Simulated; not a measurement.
trans-Cu(tfac)2 (C₁₀H₈CuF₆O₄). Charge 0, multiplicity 2. Geometry PBE-D4/def2-SVP; atoms count from 1.

```xyz
29

C    -0.500   -2.148   -1.885
C    -0.639   -2.580   -3.326
C    -0.653   -3.102   -0.847
C    -0.537   -2.771    0.511
C    -0.729   -3.928    1.524
C     0.492    2.149    1.885
C     0.628    2.582    3.327
C     0.655    3.102    0.847
C     0.540    2.771   -0.511
C     0.742    3.925   -1.524
Cu   -0.006    0.001    0.000
F     0.183   -4.904    1.301
F    -1.958   -4.479    1.380
F    -0.599   -3.509    2.787
F     1.968    4.478   -1.369
F    -0.174    4.900   -1.313
F     0.626    3.503   -2.788
O    -0.250   -0.908   -1.708
O    -0.293   -1.639    1.032
O     0.230    0.912    1.709
O     0.290    1.639   -1.032
H     0.305   -2.356   -3.864
H    -1.431   -1.976   -3.814
H    -0.875   -3.654   -3.429
H    -0.870   -4.144   -1.114
H     1.444    2.002    3.805
H    -0.303    2.328    3.873
H     0.835    3.663    3.430
H     0.878    4.143    1.114
```

Single mean-field runs in def2-TZVP are fitted with def2-universal-jkfit.

Estimate the Mulliken populations from the PBE0/def2-TZVP orbitals of the program.


```tsv
atom	charge (e)	spin (α − β)	d electrons
C1	0.44	-0.01	–
C2	-0.38	0.01	–
C3	-0.51	0.00	–
C4	0.36	-0.01	–
C5	0.45	0.01	–
C6	0.44	-0.01	–
C7	-0.38	0.01	–
C8	-0.51	0.00	–
C9	0.36	-0.01	–
C10	0.45	0.01	–
Cu11	0.36	0.64	9.46
F12	-0.16	0.00	–
F13	-0.16	0.00	–
F14	-0.14	0.00	–
F15	-0.16	0.00	–
F16	-0.16	0.00	–
F17	-0.14	0.00	–
O18	-0.35	0.09	–
O19	-0.33	0.08	–
O20	-0.35	0.09	–
O21	-0.33	0.08	–
H22	0.15	0.00	–
H23	0.15	0.00	–
H24	0.14	0.00	–
H25	0.14	0.00	–
H26	0.15	0.00	–
H27	0.15	0.00	–
H28	0.14	0.00	–
H29	0.14	0.00	–
```
Mulliken values depend strongly on the basis.

Where does the spin sit?

Summed by element: C 0.02, Cu 0.64, F 0.00, O 0.34, H 0.00, of 1 unpaired in all. Largest on single atoms: Cu11 0.64, O18 0.09, O20 0.09.

And the Mayer bond orders between heavy atoms (over 0.3)?

Cu11–O18 0.61 (1.95 Å); Cu11–O19 0.59 (1.96 Å); Cu11–O20 0.61 (1.95 Å); Cu11–O21 0.59 (1.96 Å); C1–C2 0.99 (1.51 Å); C1–C3 1.30 (1.42 Å); C1–O18 1.43 (1.28 Å); C3–C4 1.42 (1.40 Å); C4–C5 0.99 (1.55 Å); C4–O19 1.43 (1.27 Å); C5–F12 1.14 (1.35 Å); C5–F13 1.14 (1.35 Å); C5–F14 1.19 (1.34 Å); C6–C7 0.99 (1.51 Å); C6–C8 1.30 (1.42 Å); C6–O20 1.43 (1.28 Å); C8–C9 1.42 (1.40 Å); C9–C10 0.99 (1.55 Å); C9–O21 1.43 (1.27 Å); C10–F15 1.14 (1.35 Å); C10–F16 1.14 (1.35 Å); C10–F17 1.19 (1.34 Å).
